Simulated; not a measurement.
`FC(F)=C(F)C(F)=C(F)F` + H₂O → `OC(F)=C(F)F` + `FC=C(F)F` at 400 K and 1 bar (formal hydrolysis of a C–C bond).

Gas-phase electronic energies from the program, PBE0-D4/def2-TZVP geometries. CBS: MP2 limit from def2 TZ/QZ plus the TZ coupled-cluster correction, frozen cores. This one scheme is used for every species. One conformer a species, not always the lowest.

```tsv
species	CCSD(T)/CBS energy (Eh)	H − E (kJ/mol)	S (J/(mol·K))
`FC(F)=C(F)C(F)=C(F)F`	-750.84193	145.6	441.7
H₂O	-76.37941	69.8	198.6
`OC(F)=C(F)F`	-451.18678	116.3	347.4
`FC=C(F)F`	-376.01861	99.6	313.2
```

H − E and S are ideal-gas, rigid-rotor, harmonic terms from PBE0-D4/def2-TZVP, for one conformer and one mirror image of each species. 1 Eh = 2625.50 kJ/mol, R = 8.31446 J/(mol·K).

Task: By hand: ΔE, ΔH, ΔS and ΔG.

Result: ΔE = (-451.18678) + (-376.01861) − (-750.84193) − (-76.37941) = 0.01595 Eh = 41.9 kJ/mol. Δ(H − E) = 116.3 + 99.6 − 145.6 − 69.8 = 0.5, so ΔH = 42.4 kJ/mol. ΔS = 347.4 + 313.2 − 441.7 − 198.6 = 20.3 J/(mol·K). ΔG = 42.4 − 400 × (20.3)/1000 = 34.3 kJ/mol.

Task: By hand: the equilibrium constant, and the temperature at which ΔG would vanish if ΔH and ΔS stayed fixed.

Result: log₁₀ K = −ΔG/(RT ln 10) = -4.5. ΔG = 0 at ΔH/ΔS = 2089 K.

ΔH outweighs TΔS. A doubt of 5 kJ/mol in ΔE shifts log₁₀ K by 0.7 here. Other conformers and mirror images would add mixing entropy, several J/(mol·K) or more a flexible species. Modes under 60 cm⁻¹, often nearly free rotors, make the harmonic entropy too high. These are equilibria of isolated gas molecules and say nothing of rates. Largest T1 diagnostic: 0.013 (customary marks: 0.02 for closed shells, 0.045 for open ones).

Wall times of runs on species here (3 to 10 atoms): PBE0-D4/def2-TZVP relaxation (4 runs), 0.8 to 80 s each on 2 threads, plus one NVIDIA H100 GPU for one of the runs; PBE0-D4/def2-TZVP vibrational analysis (4 runs), 0.8 s to 2.1 min each on 2 threads, plus one NVIDIA H100 GPU for one of the runs. They ran on AMD EPYC 7R13 or Arm Neoverse V1 (where recorded). Some hosts and some GPUs were shared, so the times are rough. The program was a development build.
